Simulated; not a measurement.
Values are calculated unless marked as measured or tabulated.
Coulomb parameter of the 5f shell of the plutonium ion Pu+ in the model configuration [Rn] 5f5 7s1 7p1, as a second difference U = [E(n + 0.5) + E(n - 0.5) - 2 E(n)] / (0.5)^2 with all orbitals relaxed. "Bare": the charge of the atom changes with n. "Screened": the 7p shell takes up the change at fixed total charge, which measures U(5f,5f) + U(7p,7p) - 2 U(5f,7p). Code: a radial shooting solver on a logarithmic mesh with Libxc functionals. Model: Dirac Kohn-Sham, PBEsol, spin-unpolarised, spherical densities, finite nucleus; open shells are shared between the two j in proportion to 2j + 1; Fermi nuclear charge, rms radius 5.8948 fm.

case                  configuration  E - E(n) (eV)
start              [Rn] 5f5 7s1 7p1          0.000
bare +0.5        [Rn] 5f5.5 7s1 7p1         -5.554
bare -0.5        [Rn] 5f4.5 7s1 7p1          8.524
screened +0.5  [Rn] 5f5.5 7s1 7p0.5         -3.084
screened -0.5  [Rn] 5f4.5 7s1 7p1.5          4.309

U(bare) = 11.877 eV, U(screened by 7p) = 4.900 eV, against the Slater integral F0(5f,5f) = 18.637 eV with frozen orbitals.

Run times: 5 timed runs behind this took 0.28 to 0.3 s of wall time each (median 0.29 s), on one thread (processor not recorded).
